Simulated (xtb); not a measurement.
The aim was the harmonic frequencies and thermochemistry of the 2-methoxyethyl radical, C$_{3}$H$_{7}$O, doublet, with GFN2-xTB (xtb).

xtb was given this input:
```
$ xtb mol.xyz --gfn 2 --chrg 0 --uhf 1 --hess --json

# file mol.xyz
11

C      1.46148647    -0.05159948     0.77607280
C      0.57333982    -0.52844609    -0.42045672
O     -0.36636413     0.34608489    -0.77584991
C     -1.51411982     0.28157228     0.15255470
H      2.22106418    -0.67917509     1.34553647
H      1.42956586     0.93100886     0.96008261
H      1.28396847    -0.80014585    -1.16436720
H      0.15203364    -1.57674246    -0.14885114
H     -1.18578183     0.67361182     1.06231492
H     -2.11780668     1.12460458    -0.18670127
H     -1.90812817    -0.54230872     0.44686432
```

It wrote (shortened):

```
   ID    Z sym.   atoms
    1    6 C      1, 2, 4
    2    8 O      3
    3    1 H      5-11

           -------------------------------------------------
          |                Calculation Setup                |
           -------------------------------------------------

           -------------------------------------------------
          |                 G F N 2 - x T B                 |
           -------------------------------------------------

          ...................................................
          :                      SETUP                      :
          :.................................................:
          :  # basis functions                  23          :
          :  # atomic orbitals                  23          :
          :  # shells                           15          :
          :  # electrons                        25          :
          :  max. iterations                   250          :
          :  Hamiltonian                  GFN2-xTB          :
          :  restarted?                      false          :
          :  GBSA solvation                  false          :
          :  PC potential                    false          :
          :  electronic temp.          300.0000000     K    :
          :  accuracy                    1.0000000          :
          :  -> integral cutoff          0.2500000E+02      :
          :  -> integral neglect         0.1000000E-07      :
          :  -> SCF convergence          0.1000000E-05 Eh   :
          :  -> wf. convergence          0.1000000E-03 e    :
          :  Broyden damping             0.4000000          :
          :  net charge                          0          :
          :  unpaired electrons                  1          :
          ...................................................

 iter      E             dE          RMSdq      gap      omega  full diag
   1    -14.0667427 -0.140667E+02  0.411E+00    8.06       0.0  T
   2    -14.0928424 -0.260997E-01  0.220E+00    7.75       1.0  T
   3    -14.0932875 -0.445149E-03  0.834E-01    7.92       1.0  T
   4    -14.0936461 -0.358586E-03  0.157E-01    7.71       1.0  T
   5    -14.0937164 -0.702381E-04  0.711E-02    7.74       1.0  T
   6    -14.0937178 -0.142932E-05  0.142E-02    7.74       2.1  T
   7    -14.0937179 -0.109436E-06  0.370E-03    7.74       8.2  T
   8    -14.0937179 -0.674003E-08  0.517E-04    7.74      58.3  T
   9    -14.0937179 -0.470497E-09  0.235E-04    7.74     128.1  T

[...]
         :: total energy             -13.904111997450 Eh    ::
[...]
       1    176.84    -0.70408 ( 99.36%)    -0.68196 (  0.64%)    -0.70394
   ------------------------------------------------------------------------

   temp. (K)  partition function   enthalpy   heat capacity  entropy
                                   cal/mol     cal/K/mol   cal/K/mol   J/K/mol
 298.15  VIB   2.74                 1077.507      9.492      5.620
         ROT  0.421E+05              888.752      2.981     24.141
         INT  0.116E+06             1966.260     12.473     29.760
         TR   0.439E+27             1481.254      4.968     38.132
         TOT                        3447.5135    17.4414    67.8928   284.0636

       T/K    H(0)-H(T)+PV         H(T)/Eh          T*S/Eh         G(T)/Eh
   ------------------------------------------------------------------------
    298.15    0.549396E-02    0.961181E-01    0.322581E-01    0.638601E-01
   ------------------------------------------------------------------------

         :::::::::::::::::::::::::::::::::::::::::::::::::::::
         ::                  THERMODYNAMIC                  ::
         :::::::::::::::::::::::::::::::::::::::::::::::::::::
         :: total free energy         -13.840251932913 Eh   ::
         ::.................................................::
         :: total energy              -13.904111997706 Eh   ::
         :: zero point energy           0.090624174314 Eh   ::
         :: G(RRHO) w/o ZPVE           -0.026764109522 Eh   ::
         :: G(RRHO) contrib.            0.063860064792 Eh   ::
         :::::::::::::::::::::::::::::::::::::::::::::::::::::
imag cut-off (cm-1) :    5.00
 found            3  significant imaginary frequencies
 writing imag mode distorted coords to xtbhess.xyz
 for further optimization.

           -------------------------------------------------
          | TOTAL ENERGY              -13.904111997706 Eh   |
          | TOTAL ENTHALPY            -13.807993860860 Eh   |
          | TOTAL FREE ENERGY         -13.840251932913 Eh   |
          | GRADIENT NORM               0.254040264883 Eh/α |
          | HOMO-LUMO GAP               7.738531375293 eV   |
           -------------------------------------------------
########################################################################
[WARNING] Runtime exception occurred
-1- hessian_numhess: Hessian on incompletely optimized geometry!
########################################################################

normal termination of xtb
```

### Question
Why isn't this the intended calculation, and what should change?

### Answer
--hess was run on a geometry that wasn't optimised: a GFN2-xTB geometry with its atoms displaced at random by about 0.06 Å a coordinate. The run ends without an error, but with the wrong result: -13.90411 Eh against -13.95364 Eh for the correct input (31.08 kcal/mol). Signs: gap 7.74 eV in place of 9.74 eV; gradient norm 0.254 Eh/bohr in place of 0.001 Eh/bohr. Mend: use --ohess.
```diff
-$ xtb mol.xyz --gfn 2 --chrg 0 --uhf 1 --hess --json
+$ xtb mol.xyz --gfn 2 --chrg 0 --uhf 1 --ohess --json
```
